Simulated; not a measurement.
A set of 12 reactions (ligand exchange), with CCSD(T)/CBS values in kJ/mol:

| reaction | ΔE |
| --- | --- |
| `BOC(=N)Cl` + `C[SiH](N)Cl` → `BN[SiH](C)Cl` + `N=C(O)Cl` | -33.3 |
| `C=C=[N][AlH2]` + `[SiH3][AlH][SH]` → `[AlH2][S][AlH][SiH3]` + `C=C=N` | -9.3 |
| `CNB(F)[SiH3]` + `O[Si](O)(F)Cl` → `O[Si](F)(Cl)O[SiH3]` + `CNBF` | -126.7 |
| `[F][Sn]([F])([F])[SiH3]` + `N[AsH2]` → `[SiH3]N[AsH2]` + `[F][SnH]([F])[F]` | -6.0 |
| `F[SiH2]C1C[SiH2]1` + `N[SiH](F)F` → `F[SiH2]N[SiH](F)F` + `C1C[SiH2]1` | -51.6 |
| `[CH3][GeH2][C](=O)O` + HI → `[CH3][GeH2][I]` + `O=CO` | -109.0 |
| `OBC#CO` + `O[SiH2][SiH3]` → `OBO[SiH2][SiH3]` + `C#CO` | -80.5 |
| `BC[SiH2]S[SiH3]` + `[OH][GeH3]` → `B[O][GeH3]` + `C[SiH2]S[SiH3]` | -128.3 |
| `O[Si](O)(F)[SiH2]F` + `OC(O)F` → `OC(F)O[SiH2]F` + `O[SiH](O)F` | -133.8 |
| `[CH3][GeH2][TeH]` + `C[SiH2]O` → `C[SiH2][O][GeH2][CH3]` + H₂Te | 25.9 |
| `OB[SiH]1C[SiH2]1` + `BCS` → `BCSBO` + `C1[SiH2][SiH2]1` | -111.9 |
| `NCBF` + `B[SiH2]O` → `B[SiH2]OBF` + CH₃NH₂ | -148.2 |

Program: an electronic-structure code. Geometries: PBE0-D4/def2-TZVP. ΔE: electronic, gas phase. CBS: MP2 limit from def2 TZ/QZ plus the TZ coupled-cluster correction, frozen cores. This one scheme is used for every species. Functionals use def2-TZVPP. B3LYP here is the variant with VWN-RPA as its local correlation; programs differ in this. Elements past krypton have def2 core potentials. For As, Ge, I, Sn, Te outer-core shells are correlated without core-valence functions, which leaves a few kJ/mol of doubt a bond. Scalar relativity is left out up to krypton. Each species was taken in one conformer, which may not be the lowest. Close contacts that the SMILES don't draw, and that count in the energies: H···Al 2.01 Å in `[AlH2][S][AlH][SiH3]`; S···B 2.14 Å in `BCSBO`.

Q: Give the mean, mean absolute and largest difference (level minus CCSD(T)/CBS, kJ/mol) for: PBE-D4, r2SCAN-D4, PBE0-D4, B3LYP-D4, B2PLYP, PBE, r2SCAN, MP2/def2-TZVPP, SCS-MP2/def2-TZVPP, CCSD/def2-TZVPP, CCSD(T)/def2-TZVPP, SCS-MP2/def2-QZVPP, MP2/CBS(def2), CCSD/CBS(def2). (Estimate.)

A: The calculation gave: 
```csv
level,mean,mean absolute,largest
PBE-D4,8.2,11.6,27.4
r2SCAN-D4,1.2,3.8,8.3
PBE0-D4,4.5,7.7,19.0
B3LYP-D4,1.7,4.4,14.9
B2PLYP,-0.3,4.7,18.6
PBE,8.9,10.6,26.9
r2SCAN,1.3,3.7,9.1
MP2/def2-TZVPP,-3.1,4.4,-12.1
SCS-MP2/def2-TZVPP,-3.6,5.9,13.2
CCSD/def2-TZVPP,-1.4,5.2,-10.4
CCSD(T)/def2-TZVPP,-1.0,3.2,-9.3
SCS-MP2/def2-QZVPP,-3.3,5.3,-12.6
MP2/CBS(def2),-2.1,5.0,-12.0
CCSD/CBS(def2),-0.4,2.7,7.0
```

The largest T1 diagnostic in the set is 0.016, for `O=CO` (customary mark 0.02).

CCSD(T)/CBS is a level of theory with its own doubt, and the functionals carry their triple-zeta basis error, so these figures describe this set and don't rank the functionals.

Wall times of runs on species here (2 to 15 atoms): PBE-D4/def2-TZVPP single point (48 runs), 0.3 to 8 s each on 2 to 4 threads, plus one NVIDIA H100 GPU for 2 of the runs; r2SCAN-D4/def2-TZVPP single point (48 runs), 0.6 to 13 s each on 2 to 4 threads, plus one NVIDIA H100 GPU for 2 of the runs; MP2/def2-QZVPP single point (37 runs), 2.7 to 49 s each on 2 to 4 threads, plus one NVIDIA H100 GPU for 2 of the runs; PBE0-D4/def2-TZVP vibrational analysis (37 runs), 1.5 s to 4.4 min each on 2 to 4 threads, plus one NVIDIA H100 GPU for one of the runs. They ran on various AMD EPYC, Arm Neoverse and Intel Xeon processors (where recorded). Some hosts and some GPUs were shared with other jobs. The program was a development build.
